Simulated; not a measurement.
The einsteinium ion Es3+ is in [Rn] 5f10. All-electron calculation, scalar-relativistic Kohn-Sham, r2SCAN, spin-polarised, spherical densities, finite nucleus; meta-GGA in the generalised Kohn-Sham scheme; Fermi nuclear charge, rms radius of each element as measured or else 0.836 A^(1/3) + 0.57 fm. Program: a radial shooting solver on a logarithmic mesh with Libxc functionals. Open shells are filled with parallel spins first. One electron is removed from 5d, 6p, 5f, 6s in turn, with full relaxation. Which removal costs least, and what does each cost?

Answer. 5f 39.796 eV; 6p 58.235 eV; 6s 93.593 eV; 5d 171.40 eV. The 5f electron leaves first.

Timing: 5 timed runs behind this needed 0.24 to 0.26 s of wall time each (median 0.26 s), on one thread (processor not recorded).
